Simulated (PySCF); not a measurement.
Intended: HCl3OTi, triplet, at a GFN2-xTB geometry (such geometries of metal compounds can be far from the true shape) (the multiplicity is a formal guess), CASSCF(6,8)/STO-3G (PySCF).

PySCF was given this input:
```python
from pyscf import gto, scf, mcscf
import numpy

mol = gto.M(
    atom='''
Ti   -0.54812183    0.10169173   -0.12650554
Cl    1.42855947    1.25321785   -0.21875093
Cl    0.67417048   -0.35912771    1.75377039
Cl   -0.30973850   -1.57772016   -1.40809297
O    -1.95095903    0.99691229    0.06873694
H    -2.81450210    1.40919399    0.07547612
''',
    basis='sto-3g',
    spin=2,
    verbose=4,
)

mf = scf.ROHF(mol)
mf.kernel()
mc = mcscf.CASSCF(mf, 8, 7)
mc.fix_spin_(ss=2.0)
mc.kernel()
occ = numpy.linalg.eigvalsh(mc.fcisolver.make_rdm1(mc.ci, mc.ncas, mc.nelecas))[::-1]
ss = mc.fcisolver.spin_square(mc.ci, mc.ncas, mc.nelecas)[0]
print('natural occupations', occ.round(4), ' <S^2>', round(ss, 4))
```

Output, abridged:

```
diis_damp = 0
SCF conv_tol = 1e-09
SCF conv_tol_grad = None
SCF max_cycles = 50
direct_scf = True
direct_scf_tol = 1e-13
num. doubly occ = 40  num. singly occ = 2
Set gradient conv threshold to 3.16228e-05
init E= -2276.56121948887
  HOMO = -0.0733221159878589  LUMO = 0.0150724587546973  gap/eV = 2.40534
cycle= 1 E= -2278.05110375127  delta_E= -1.49  |g|= 0.548  |ddm|= 2.62
  HOMO = -0.0181262126574155  LUMO = 0.194337841421861  gap/eV = 5.78144
cycle= 2 E= -2278.1368397862  delta_E= -0.0857  |g|= 0.366  |ddm|= 1.12
  HOMO = 0.058590600070009  LUMO = 0.274425825797818  gap/eV = 5.87318
cycle= 3 E= -2278.17719678918  delta_E= -0.0404  |g|= 0.0355  |ddm|= 0.31
  HOMO = 0.0519580517908252  LUMO = 0.275311090279497  gap/eV = 6.07775
cycle= 4 E= -2278.1805392962  delta_E= -0.00334  |g|= 0.0134  |ddm|= 0.224
  HOMO = 0.0525266063940278  LUMO = 0.272740563029988  gap/eV = 5.99233
cycle= 5 E= -2278.1816056124  delta_E= -0.00107  |g|= 0.00702  |ddm|= 0.123
  HOMO = 0.0544812643001114  LUMO = 0.273383735381799  gap/eV = 5.95664
cycle= 6 E= -2278.18206928902  delta_E= -0.000464  |g|= 0.00252  |ddm|= 0.106
  HOMO = 0.0544890495429287  LUMO = 0.272240427029132  gap/eV = 5.92532
cycle= 7 E= -2278.1821249174  delta_E= -5.56e-05  |g|= 0.000744  |ddm|= 0.0398
  HOMO = 0.0548542694784384  LUMO = 0.272071645945897  gap/eV = 5.91079
cycle= 8 E= -2278.18212851486  delta_E= -3.6e-06  |g|= 0.000222  |ddm|= 0.011
  HOMO = 0.0548358140207051  LUMO = 0.272047036666081  gap/eV = 5.91062
cycle= 9 E= -2278.18212875024  delta_E= -2.35e-07  |g|= 8.07e-05  |ddm|= 0.0018
  HOMO = 0.0548376153057735  LUMO = 0.272044277954206  gap/eV = 5.91049
cycle= 10 E= -2278.18212880331  delta_E= -5.31e-08  |g|= 3.32e-05  |ddm|= 0.000958
  HOMO = 0.0548370628544081  LUMO = 0.272040725395783  gap/eV = 5.91041
cycle= 11 E= -2278.18212881408  delta_E= -1.08e-08  |g|= 1.32e-05  |ddm|= 0.000457
  HOMO = 0.0548367529998596  LUMO = 0.27204031377877  gap/eV = 5.91041
cycle= 12 E= -2278.18212881601  delta_E= -1.94e-09  |g|= 4.69e-06  |ddm|= 0.000226
  HOMO = 0.054836879685748  LUMO = 0.272040335620569  gap/eV = 5.91041
cycle= 13 E= -2278.18212881619  delta_E= -1.77e-10  |g|= 1.34e-06  |ddm|= 6.97e-05
  HOMO = 0.0548367574965029  LUMO = 0.272040345199444  gap/eV = 5.91041
Extra cycle  E= -2278.1821288162  delta_E= -4.55e-12  |g|= 7.84e-07  |ddm|= 8.16e-06
converged SCF energy = -2278.1821288162
Traceback (most recent call last):
  File "input.py", line 22, in <module>
  File "site-packages/pyscf/mcscf/mc1step.py", line 870, in kernel
  File "site-packages/pyscf/mcscf/casci.py", line 875, in check_sanity
  File "site-packages/pyscf/mcscf/casci.py", line 825, in ncore
AssertionError
```

Q: Why isn't this the intended calculation, and what should change?

A: The active electrons leave an odd number for the core. The run stops with an error: `AssertionError`. Mend: 6 active electrons.
```diff
 mf.kernel()
-mc = mcscf.CASSCF(mf, 8, 7)
+mc = mcscf.CASSCF(mf, 8, 6)
 mc.fix_spin_(ss=2.0)
```
The mended run converges to -2278.19389 Eh.
